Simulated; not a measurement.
Question: These are the eigenvalues of the occupied orbitals of an atom or ion with whole-number occupations (Ry). All-electron calculation, scalar-relativistic Kohn-Sham, PBEsol, spin-polarised, spherical densities, finite nucleus; Fermi nuclear charge, rms radius of each element as measured or else 0.836 A^(1/3) + 0.57 fm. Program: a radial shooting solver on a logarithmic mesh with Libxc functionals.

1s down: -12485.08
1s up: -12485.08
2s up: -2488.899
2s down: -2488.894
2p up: -1930.382
2p down: -1930.378
3s up: -661.0092
3s down: -661.0074
3p up: -510.8697
3p down: -510.8679
3d up: -410.4614
3d down: -410.4581
4s up: -186.3664
4s down: -186.3625
4p up: -137.6707
4p down: -137.6670
4d up: -99.42220
4d down: -99.41788
4f up: -62.53981
4f down: -62.53576
5s up: -48.81372
5s down: -48.80443
5p up: -32.82823
5p down: -32.82018
5d up: -19.23979
5d down: -19.23150
6s up: -11.29568
6s down: -11.24716
6p up: -7.28093
6p down: -7.18692
5f up: -6.78825
5f down: -6.76496
6d up: -4.05812

Which element is it, and in what charge state? The configuration may be excited. Open shells, if any, are filled with parallel spins first.

Answer: Z = 107, bohrium, charge +5: Bh5+ in [Rn] 5f14 6d2. The list shows which subshells hold electrons but not how many an open one holds; the 1s level, -6242.5 hartree, gives Z - s = 111.7 by -(Z - s)^2/2, which with screening and relativity narrows Z to a few neighbours, and the depths of the outer levels then fix element, charge and occupations together.

The calculation behind this took 0.34 s on one thread (processor not recorded).
